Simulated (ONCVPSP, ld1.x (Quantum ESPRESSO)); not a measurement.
## Pseudopotentials across the periodic table

Generated with ld1.x 7.5 (TM, RRKJ, ultrasoft, PAW), atompaw 4.2 or ONCVPSP 4.0.1. The cutoff is in Ry: for ld1.x and atompaw files where the sum of valence levels is converged to 10 mRy in a Bessel basis, for ONCV files where the hardest occupied wave has 1 mHa per electron of residual kinetic energy. The error is the largest all-electron minus pseudo excitation energy over each file’s own four to seven test configurations (ionisations up to +4, promotions, holes and added fractions of an electron), all of which were solved. The labels leave out finer settings (local radius, basis sizes, second energies), which also bear on the numbers. Spin-polarised tests are not counted. The rows are a selection from randomly drawn settings: files with unsolved tests, undetermined cutoffs or missed reference levels are left out.

```tsv
element	potential	cutoff (Ry)	largest error (meV)	bound ghosts
P	TM semilocal, PBEsol, scalar-relativistic, rc 1.16/1.84/1.98 (spd), local s, core correction yes, reference 3s1.75 3p3.25	55	+192	none
Ar	ONCV, PBE, scalar-relativistic, rc 1.25/1.45 (sp), local smoothed, core correction yes, reference 3s2 3p6, qcut 5/4.7, projectors 2/2	118	+29	none
In	RRKJ, LDA (PZ), fully relativistic, rc 2.05/2.85 (sp), local s, core correction no, reference 5s2 5p0	18	+127	none
Xe	TM semilocal, PBEsol, scalar-relativistic, rc 1.65/1.80/1.45 (spd), local s, core correction yes, reference 4d10 5s2 5p6	110	-291	none
Cm	TM, PBE, scalar-relativistic, rc 1.50/2.50/3.50/1.35 (spdf), local s, core correction no, reference 5f7 6s2 6p6 6d0 7s0 7p0	140	+206	none
```

(1) Fill in the row for S: TM, BLYP, scalar-relativistic, rc 1.45/1.45 (sp), local smoothed, core correction yes, reference 3s2 3p3.5.

Results:

(1) cutoff 35 Ry, largest error +215 meV, bound ghosts: none.

Time and hardware: 6 timed runs behind this needed 0.7 to 3.8 s of wall time each (median 1.5 s), on one thread (processor not recorded). Of these: ONCVPSP, 3.8 s.
